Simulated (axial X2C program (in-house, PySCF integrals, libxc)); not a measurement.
NaMt⁻ with a deliberately poor setting

Computed with an in-house all-electron X2C program for linear molecules (integrals from PySCF).

The run was started with this input:
```json
{
 "zs": [
  109,
  11
 ],
 "q": -1,
 "bas": [
  "dyall-av2z",
  "dyall-av2z"
 ],
 "levels": [
  "PBE0",
  "HF",
  "r2SCAN",
  "TPSS"
 ],
 "cc": false,
 "r0": 2.84,
 "npts": 10,
 "nst": 2,
 "ntry": 6,
 "opt": {
  "nrad": 20,
  "nth": 14
 }
}
```
```bash
python so2c.py task.json out
```

Keys: zs atomic numbers; q charge; bas basis sets; levels methods; cc coupled cluster on or off; r0 starting distance in Å; npts points on the curve; nst determinants followed; ntry starts of the search; nrad radial grid points; nth angular grid points. HF also brings MP2.

Task: One numerical setting was spoiled on purpose. Which, and what came out?

Result: Integration grid too coarse. The grid acts on the functional rows and the state search only. States: spin-free M_S = 3/2, Λ = 2; 2c Ω = 1/2. The apparent results, which are not to be taken for properties of NaMt⁻:

```csv
Hamiltonian,level,points converged,Re (Å),ωe (cm⁻¹),De (eV),curve-fit residual (μEh)
spin-free,PBE0,9 of 9,3.099,287,1.15,3.6
spin-free,HF,9 of 9,2.899,161,0.05,0.00069
spin-free,MP2,9 of 9,2.832,180,0.92,0.14
spin-free,r2SCAN,9 of 9,3.099,320,1.12,9.1
spin-free,TPSS,9 of 9,3.112,317,1.24,7.3
2c,PBE0,9 of 9,3.105,235,0.71,0.87
2c,HF,9 of 9,2.967,154,-0.64,0.00026
2c,MP2,9 of 9,3.022,245,0.63,260
2c,r2SCAN,9 of 9,3.100,251,0.78,4.6
2c,TPSS,9 of 9,3.119,253,0.83,1.1
```

Run times: 11 timed runs behind this (inputs of 2 atoms) took 3.1 s to 2.7 min of wall time each (median 13 s), on one thread of Arm Neoverse N1. The hosts were shared with other jobs.
